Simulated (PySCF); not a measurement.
F2OS, charge +2, triplet (typed; the unrestricted solution is spin-contaminated), at a GFN2-xTB geometry of the parent state (a state made from the parent by changing its charge; the spin is typed, not shown lowest); MP2/STO-3G (PySCF).

The PySCF input:
```python
from pyscf import gto, scf, mp

mol = gto.Mole()
mol.atom = '''
    O     1.41277745   -0.15274416   -0.32845099
    S     0.17532783   -0.00614867    0.32891486
    F    -0.66462846    1.26381023   -0.18763295
    F    -0.90286763   -1.11710668   -0.10514814
'''
mol.basis = 'sto-3g'
mol.charge = 2
mol.spin = 2
mol.verbose = 5
mol.build()

mf = scf.UHF(mol)
mf.kernel()

pt = mp.MP2(mf)
pt.kernel()
print('E(MP2) = %.10f' % pt.e_tot)
```

The log (banner, timings and long lists left out):

```
PySCF version 2.14.0

[INPUT] verbose = 5
[INPUT] max_memory = 4000
[INPUT] num. atoms = 4
[INPUT] num. electrons = 40
[INPUT] charge = 2
[INPUT] spin (= nelec alpha-beta = 2S) = 2
[INPUT] symmetry False subgroup None
[INPUT] Mole.unit = angstrom
[INPUT] Symbol           X                Y                Z      unit          X                Y                Z       unit  Magmom
[...]
[INPUT] ---------------- BASIS SET ----------------
[INPUT] l, kappa, [nprim/nctr], expnt,             c_1 c_2 ...
[INPUT] F
[...]
                                30.360812         0.53532814
                                8.2168207         0.44463454
[...]
                                1.5022812         0.39951283
                                0.4885885         0.70011547
[...]
                                1.5022812         0.60768372
                                0.4885885         0.39195739
[INPUT] O
[...]
                                23.808861         0.53532814
                                6.4436083         0.44463454
[...]
                                1.1695961         0.39951283
                                0.380389          0.70011547
[...]
                                1.1695961         0.60768372
                                0.380389          0.39195739
[INPUT] S
[...]
                                97.1095183        0.5353281423
                                26.28162542       0.4446345422
[...]
                                7.745117521       0.3995128261
                                2.518952599       0.7001154689
[...]
                                0.5661400518      0.2255954336
                                0.2215833792      0.900398426
[...]
                                7.745117521       0.6076837186
                                2.518952599       0.3919573931
[...]
                                0.5661400518      0.5951670053
                                0.2215833792      0.462001012

nuclear repulsion = 191.026347557742
number of shells = 14
number of NR pGTOs = 72
number of NR cGTOs = 24
basis = sto-3g
ecp = {}

******** <class 'pyscf.scf.uhf.UHF'> ********
method = UHF
initial guess = minao
damping factor = 0
level_shift factor = 0
DIIS = <class 'pyscf.scf.diis.CDIIS'>
diis_start_cycle = 1
diis_space = 8
diis_damp = 0
SCF conv_tol = 1e-09
SCF conv_tol_grad = None
SCF max_cycles = 50
direct_scf = True
direct_scf_tol = 1e-13
number electrons alpha = 21  beta = 19
Set gradient conv threshold to 3.16228e-05
E1 = -1298.9321928787579  E2 = 444.3728530865726  Ecoul = 497.549411034886  Exc = -53.176557948313416
init E= -663.532992234444
cond(S) = 5.9123080846755744

  alpha mo_energy =
[-90.95927216 -26.349401   -26.34913727 -20.63763292  -8.85774022
  -6.47920135  -6.47301744  -6.47196905  -1.933941    -1.79370435
  -1.70028885  -1.01052997  -0.82311183  -0.75149504  -0.73216064
  -0.64666216  -0.64266271  -0.6276821   -0.53937487  -0.50564379
  -0.31458655   0.11377186   0.12335927   0.38778134]
  beta  mo_energy =
[-90.95927216 -26.349401   -26.34913727 -20.63763292  -8.85774022
  -6.47920135  -6.47301744  -6.47196905  -1.933941    -1.79370435
  -1.70028885  -1.01052997  -0.82311183  -0.75149504  -0.73216064
  -0.64666216  -0.64266271  -0.6276821   -0.53937487  -0.50564379
  -0.31458655   0.11377186   0.12335927   0.38778134]
multiplicity <S^2> = 2  2S+1 = 3
E1 = -1269.7980762670811  E2 = 417.1575485734108  Ecoul = 470.1177948597296  Exc = -52.96024628631881
cycle= 1 E= -661.614180135929  delta_E= 1.92  |g|= 0.527  |ddm|= 2.31
  alpha mo_energy =
[-92.39853091 -26.43937544 -26.4392047  -21.41638392 -10.17626543
  -7.81383176  -7.8063605   -7.80554216  -2.43538849  -2.16453509
  -2.09133765  -1.66207296  -1.51233033  -1.49208553  -1.44082032
  -1.2053695   -1.20239911  -1.05916019  -1.03765525  -1.01563016
  -1.01188758  -0.49622623  -0.43657885  -0.38646704]
  beta  mo_energy =
[-92.39204211 -26.43237226 -26.43221283 -21.38591447 -10.16514871
  -7.80443978  -7.79990274  -7.79321734  -2.30183329  -2.10428277
  -2.05041183  -1.51773603  -1.38215086  -1.30603865  -1.24553159
  -1.06729862  -1.0191755   -1.00566886  -0.99571881  -0.73290261
  -0.66720479  -0.37382304  -0.34742698  -0.27492406]
multiplicity <S^2> = 2.0121697  2S+1 = 3.0081022
E1 = -1271.5956770330195  E2 = 418.7093721120251  Ecoul = 471.20780676510805  Exc = -52.49843465308294
cycle= 2 E= -661.859957363253  delta_E= -0.246  |g|= 0.276  |ddm|= 1.32
  alpha mo_energy =
[-92.02725105 -26.8158327  -26.81567744 -21.21736202  -9.86151011
  -7.49684387  -7.49257722  -7.49014488  -2.32396382  -2.244825
  -2.2228018   -1.5949251   -1.41848774  -1.39419447  -1.36053311
  -1.26466395  -1.25437362  -1.23207431  -1.21085355  -1.19456529
  -1.10405039  -0.45385053  -0.41682965  -0.25665306]
  beta  mo_energy =
[-92.0235053  -26.80738762 -26.80724535 -21.18495836  -9.85526345
  -7.49360166  -7.48948599  -7.47963715  -2.2687168   -2.19538887
  -2.08242587  -1.49584979  -1.29818569  -1.28765059  -1.2734455
  -1.19401988  -1.16891544  -1.16443513  -1.12286909  -0.66133372
  -0.58019222  -0.35187912  -0.28585712  -0.17756803]
multiplicity <S^2> = 2.0314639  2S+1 = 3.0209031
E1 = -1271.4449010408118  E2 = 418.4945549989567  Ecoul = 471.15864736954643  Exc = -52.66409237058974
cycle= 3 E= -661.923998484114  delta_E= -0.064  |g|= 0.0824  |ddm|= 0.449
  alpha mo_energy =
[-91.95350632 -26.8065214  -26.80636827 -21.31813042  -9.79813313
  -7.4341467   -7.42925039  -7.42492147  -2.32636316  -2.24405037
  -2.23056175  -1.5910625   -1.4451798   -1.41877841  -1.36878573
  -1.27948264  -1.26282845  -1.22795821  -1.21697605  -1.1851539
  -1.1061235   -0.41685596  -0.38640933  -0.24721811]
  beta  mo_energy =
[-91.95192246 -26.79854983 -26.79840602 -21.28165297  -9.79554098
  -7.43410891  -7.43024475  -7.4173579   -2.25607077  -2.18332845
  -2.10067173  -1.49943219  -1.3043658   -1.29005416  -1.26703914
  -1.19049696  -1.18126178  -1.17589013  -1.13399044  -0.63339498
[...]
cycle= 15 E= -661.946280559594  delta_E= -3.41e-07  |g|= 0.00017  |ddm|= 0.00181
  alpha mo_energy =
[-91.93255734 -26.80942334 -26.80927096 -21.33045233  -9.77716091
  -7.4125842   -7.4066046   -7.40093571  -2.33452023  -2.25680467
  -2.23984202  -1.58631054  -1.4530868   -1.43408241  -1.37948346
  -1.30734955  -1.26924741  -1.23202466  -1.23133665  -1.19503338
  -1.10596088  -0.40727638  -0.39416122  -0.23791482]
  beta  mo_energy =
[-91.93607837 -26.79921358 -26.79906418 -21.28775662  -9.78250508
  -7.41958884  -7.41909275  -7.40420364  -2.2516875   -2.17535355
  -2.09767822  -1.49682074  -1.30959294  -1.29242278  -1.26086998
  -1.20711774  -1.18469843  -1.1805064   -1.11214943  -0.59300455
  -0.56879239  -0.29491075  -0.25999033  -0.18167038]
multiplicity <S^2> = 2.2199145  2S+1 = 3.1431923
E1 = -1271.6248186822463  E2 = 418.6521903488263  Ecoul = 471.38510603202246  Exc = -52.732915683196154
cycle= 16 E= -661.946280775678  delta_E= -2.16e-07  |g|= 0.00012  |ddm|= 0.00163
  alpha mo_energy =
[-91.93250831 -26.80942109 -26.80926871 -21.33054564  -9.77711917
  -7.4125428   -7.40655855  -7.40089569  -2.33454789  -2.25681863
  -2.23982634  -1.58631734  -1.45312191  -1.43414783  -1.37951625
  -1.3073218   -1.26924847  -1.23201435  -1.23131825  -1.1950743
  -1.1059358   -0.40724604  -0.39416313  -0.23792382]
  beta  mo_energy =
[-91.93603169 -26.79921399 -26.79906458 -21.28784126  -9.78246701
  -7.41955266  -7.41905186  -7.40416666  -2.2516891   -2.17535376
  -2.0976908   -1.49681334  -1.30955924  -1.29242719  -1.26091513
  -1.2071158   -1.18475993  -1.18042556  -1.11216725  -0.59297997
  -0.56884854  -0.29490282  -0.2600175   -0.18164916]
multiplicity <S^2> = 2.2198301  2S+1 = 3.1431386
E1 = -1271.6248675443835  E2 = 418.6522390966449  Ecoul = 471.38518749402726  Exc = -52.73294839738236
cycle= 17 E= -661.946280889997  delta_E= -1.14e-07  |g|= 7.97e-05  |ddm|= 0.00114
  alpha mo_energy =
[-91.93249761 -26.80936565 -26.80921327 -21.33067939  -9.77710928
  -7.41253371  -7.40654351  -7.40088732  -2.33458898  -2.25682957
  -2.23978438  -1.58632709  -1.45317838  -1.43423359  -1.37955792
  -1.30727924  -1.26922443  -1.23197207  -1.23127552  -1.1950875
  -1.10591223  -0.40722235  -0.39416184  -0.23795457]
  beta  mo_energy =
[-91.93602246 -26.79916167 -26.79901225 -21.28796463  -9.7824591
  -7.41954622  -7.41904153  -7.40416194  -2.2516771   -2.17532988
  -2.09771962  -1.49680612  -1.30952035  -1.2924271   -1.2609568
  -1.20709973  -1.1848199   -1.18031543  -1.11219473  -0.59296925
  -0.56891968  -0.29487858  -0.26004516  -0.1816393 ]
multiplicity <S^2> = 2.2197178  2S+1 = 3.1430672
E1 = -1271.6249889681849  E2 = 418.6523604535101  Ecoul = 471.38534242621427  Exc = -52.73298197270418
cycle= 18 E= -661.946280956933  delta_E= -6.69e-08  |g|= 2.48e-05  |ddm|= 0.00139
  alpha mo_energy =
[-91.93248307 -26.80935256 -26.80920018 -21.3307232   -9.77709742
  -7.41252239  -7.40653011  -7.40087566  -2.33460046  -2.25683233
  -2.23977128  -1.58632939  -1.45319375  -1.43425733  -1.37957023
  -1.30726757  -1.26921489  -1.23195981  -1.23126381  -1.19508285
  -1.10590575  -0.40721545  -0.3941596   -0.23796241]
  beta  mo_energy =
[-91.93600781 -26.79914955 -26.79900012 -21.28800568  -9.78244691
  -7.41953427  -7.41902883  -7.40415091  -2.25167207  -2.17532266
  -2.0977281   -1.49680193  -1.30951232  -1.29242581  -1.2609659
  -1.20709861  -1.18483685  -1.18028725  -1.11220418  -0.59296481
  -0.5689418   -0.29486943  -0.260052    -0.18163411]
multiplicity <S^2> = 2.2196861  2S+1 = 3.143047
E1 = -1271.6250173475237  E2 = 418.65238882932255  Ecoul = 471.385379233055  Exc = -52.73299040373246
cycle= 19 E= -661.94628096046  delta_E= -3.53e-09  |g|= 9.68e-06  |ddm|= 0.000376
  alpha mo_energy =
[-91.93248732 -26.80935462 -26.80920224 -21.33071483  -9.77710107
  -7.41252613  -7.40653413  -7.40087952  -2.33459835  -2.25683073
  -2.23977146  -1.58632956  -1.4531902   -1.43425338  -1.37956884
  -1.30726592  -1.26921471  -1.23196074  -1.23126265  -1.19508146
  -1.10590788  -0.40721682  -0.39415976  -0.23796276]
  beta  mo_energy =
[-91.93601157 -26.79915194 -26.79900251 -21.2879978   -9.78244981
  -7.41953724  -7.41903173  -7.40415369  -2.25167345  -2.17532516
  -2.09772665  -1.49680067  -1.30951113  -1.29242561  -1.2609692
  -1.2070998   -1.18483911  -1.18028632  -1.11220552  -0.59296645
  -0.56894041  -0.29487115  -0.26005369  -0.1816328 ]
multiplicity <S^2> = 2.2196744  2S+1 = 3.1430395
E1 = -1271.6250160840123  E2 = 418.65238756548763  Ecoul = 471.38537383620877  Exc = -52.73298627072114
cycle= 20 E= -661.946280960783  delta_E= -3.23e-10  |g|= 6.07e-06  |ddm|= 4.6e-05
  alpha mo_energy =
[-91.93248788 -26.80935569 -26.80920331 -21.3307126   -9.7771016
  -7.41252669  -7.40653468  -7.40088008  -2.33459782  -2.25683049
  -2.23977191  -1.58632958  -1.45318943  -1.43425236  -1.37956854
  -1.30726611  -1.26921496  -1.23196122  -1.23126257  -1.1950812
  -1.10590837  -0.40721718  -0.39415976  -0.23796267]
  beta  mo_energy =
[-91.93601202 -26.79915307 -26.79900364 -21.28799571  -9.78245017
  -7.41953763  -7.41903208  -7.40415399  -2.25167394  -2.17532599
  -2.0977263   -1.49680053  -1.30951099  -1.29242572  -1.26097008
  -1.20710035  -1.18483963  -1.18028637  -1.11220568  -0.59296648
  -0.56893997  -0.29487198  -0.26005408  -0.18163247]
multiplicity <S^2> = 2.2196728  2S+1 = 3.1430385
E1 = -1271.6250149509315  E2 = 418.6523864323246  Ecoul = 471.3853717950296  Exc = -52.732985362704994
Extra cycle  E= -661.946280960865  delta_E= -8.22e-11  |g|= 5.07e-06  |ddm|= 1.41e-05
converged SCF energy = -661.946280960865  <S^2> = 2.2196728  2S+1 = 3.1430385

******** <class 'pyscf.mp.ump2.UMP2'> ********
nocc = (np.int64(21), np.int64(19)), nmo = (24, 24)
transform (ia|jb) incore
E(UMP2) = -662.053382157211  E_corr = -0.107101196345971
E(SCS-UMP2) = -662.052777224312  E_corr = -0.106496263447076
E_corr(same-spin) = -0.0254136601939484
E_corr(oppo-spin) = -0.0816875361520221
E(MP2) = -662.0533821572
```
